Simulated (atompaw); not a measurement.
**polonium (Po): PAW (atompaw) pseudisation with PBE, scalar-relativistic reference atom.**

polonium (Po), PAW, made with atompaw 4.2.0.5 (PBE, scalar-relativistic). Core [Kr] 4d10 4f14 5s2, reference 5p6 5d10 6s1 6p5. Waves: 6s (bound): rc 1.55 bohr; 6s channel at 0.9 Ry: rc 1.75 bohr; 5p (bound): rc 1.35 bohr; 6p (bound): rc 1.75 bohr; 5d (bound): rc 1.15 bohr; 5d channel at -1.75 Ry: rc 1.15 bohr. Local part: ultrasoft scheme with l = 3 at 0 Ry, radius 1.60 bohr. Core correction: smooth core density matched at 1.45 bohr. Augmentation charge: besselshape compensation charge, radius 1.35 bohr; PAW radius 1.75 bohr; waves and projectors: custom polynom2 7 10 vanderbiltortho.

All-electron outer shells of the reference configuration (PBE, scalar-relativistic, ld1.x):

| shell | level (eV) | outermost node (bohr) | outermost maximum (bohr) |
| --- | --- | --- | --- |
| 4f | -174.86 | – | 0.34 |
| 5s | -173.62 | 0.43 | 0.76 |
| 5p | -107.88 | 0.47 | 0.83 |
| 5d | -34.80 | 0.50 | 0.99 |
| 6s | -17.89 | 0.96 | 1.77 |
| 6p | -6.26 | 1.10 | 2.27 |

Task: Is a potential produced?

Result: No. atompaw 4.2.0.5 stopped with "atompaw: The overlap operator has at least one negative eigenvalue!": the overlap operator built from these waves and projectors is not positive definite.

The atompaw run behind this lasted 9.2 s of wall time on one thread (processor not recorded).
